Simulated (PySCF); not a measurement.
One of the candidates below gave these computed data.

All candidates are C6H9NO2.

- Rotational structure: rotational constants A, B, C: 2.166, 1.399, 1.068 GHz [GFN2-xTB]
- Dipole: 1.10 D [PBE0/pcSseg-1]
- 1H NMR: chemical shifts (computed TMS as zero) by class: 6.93 (1 H), 6.40 (1 H), 5.84 (1 H), 4.59 (1 H), 3.33 (2 H), 0.96 (3 H) ppm [GIAO PBE0/pcSseg-1]
- NMR, other nuclei: isotropic shieldings of nuclei other than C and H, by class: 154 (1 N), -297 (1 O), -48 (1 O) ppm [GIAO PBE0/pcSseg-1]
- 13C NMR: chemical shifts (computed TMS as zero) by class: 199.3 (1 C), 164.0 (1 C), 158.9 (1 C), 135.3 (1 C), 32.3 (1 C), 17.7 (1 C) ppm [GIAO PBE0/pcSseg-1]

Electronic properties: PySCF, gas phase, density fitting. Levels stand in brackets. The structure is a single GFN2-xTB conformer in the gas phase; no vibrational or solvent corrections. NMR classes are plain means over equivalent atoms (diastereotopic ones count apart unless rotation or inversion swaps them), as if these changed places fast.

Question: Which candidate is it?
A. `COC(=O)[C@@H]1C=NCC1`
B. `C=C(CC)C(=O)C(N)=O`
C. `O=CN[C@@H]1C=C[C@@H]1CO`
D. `C[C@@H]1CO[C@@H](C#N)CO1`

Answer: B. It is `C=C(CC)C(=O)C(N)=O`. Numbering: `[CH2:1]=[C:2]([CH2:3][CH3:4])[C:5](=[O:6])[C:7]([NH2:8])=[O:9]`. Its formula, C6H9NO2, gives 3 degrees of unsaturation: 0 rings and 3 π bonds in the structure found. 6 carbons fall into 6 classes; from least to most shielded: ketone carbonyl carbon [C5] (199.3 ppm), amide carbonyl carbon [C7] (164.0 ppm), fully substituted alkene carbon [C2] (158.9 ppm), terminal =CH2 carbon [C1] (135.3 ppm), allylic carbon [C3] (32.3 ppm), methyl carbon [C4] (17.7 ppm). Hydrogen classes from least to most shielded: 1 H on an amide nitrogen, N8 (6.93 ppm), 1 H on a terminal =CH2 carbon, C1 (6.40 ppm), 1 H on a terminal =CH2 carbon, C1 (5.84 ppm), 1 H on an amide nitrogen, N8 (4.59 ppm), 2 H on an allylic carbon, C3 (3.33 ppm, a mean of values up to 2.2 ppm apart in this geometry), 3 H on a methyl carbon, C4 (0.96 ppm). The other shieldings belong to: 154 ppm, amide nitrogen [N8]; -297 ppm, ketone oxygen [O6]; -48 ppm, amide oxygen [O9]. The optimised geometry has point group C1 and is an asymmetric top.

The others, at the same levels:
- `C[C@@H]1CO[C@@H](C#N)CO1` fails: its computed 13C shifts are 120.5 (1 C), 76.0 (1 C), 75.5 (1 C), 73.8 (1 C), 65.3 (1 C), 18.6 (1 C) ppm, 1H shifts are 4.20 (1 H), 4.03 (1 H), 3.97 (1 H), 3.82 (1 H), 3.68 (1 H), 3.36 (1 H), 1.07 (3 H) ppm and rotational constant A is 4.579 GHz (against 2.166 GHz).
- `COC(=O)[C@@H]1C=NCC1` fails: its computed 13C shifts are 177.1 (1 C), 165.6 (1 C), 67.0 (1 C), 62.0 (1 C), 53.7 (1 C), 28.8 (1 C) ppm, 1H shifts are 7.21 (1 H), 4.42 (1 H), 4.35 (1 H), 3.83 (3 H), 3.72 (1 H), 2.24 (1 H), 1.93 (1 H) ppm and rotational constant A is 3.090 GHz (against 2.166 GHz).
- `O=CN[C@@H]1C=C[C@@H]1CO` fails: its computed 13C shifts are 161.0 (1 C), 156.7 (1 C), 142.8 (1 C), 64.2 (1 C), 54.6 (1 C), 51.4 (1 C) ppm, 1H shifts are 8.28 (1 H), 6.66 (1 H), 6.53 (1 H), 6.19 (1 H), 5.72 (1 H), 4.22 (1 H), 3.91 (1 H), 3.22 (1 H), 0.70 (1 H) ppm and rotational constant A is 2.752 GHz (against 2.166 GHz).

Each candidate is one conformer, not necessarily the lowest. The conformers computed, where there is a choice (atom-mapped SMILES and torsion angles):
- `[CH2:1]=[C:2]([CH2:3][CH3:4])[C:5](=[O:6])[C:7]([NH2:8])=[O:9]`: C1–C2–C3–C4 -118°, C1–C2–C5–O6 31°, C2–C5–C7–N8 -164°, H–N8–C7–C5 -174°, H–N8–C7–C5 -7°
- `[O:1]=[CH:2][NH:3][C@@H:4]1[CH:5]=[CH:6][C@@H:7]1[CH2:8][OH:9]`: O1–C2–N3–C4 3°, C2–N3–C4–C5 -129°, C6–C7–C8–O9 -46°, H–O9–C8–C7 58°

The conformers of `C[C@@H]1CO[C@@H](C#N)CO1` and `COC(=O)[C@@H]1C=NCC1` aren't listed.

Timing: 5 timed runs behind this (inputs of 18 atoms) took 25 to 97 s of wall time each (median 33 s), on one thread of Arm Neoverse V2 or Intel Xeon at 2.5 GHz (where recorded). Some hosts were shared with other jobs, which can slow a run.
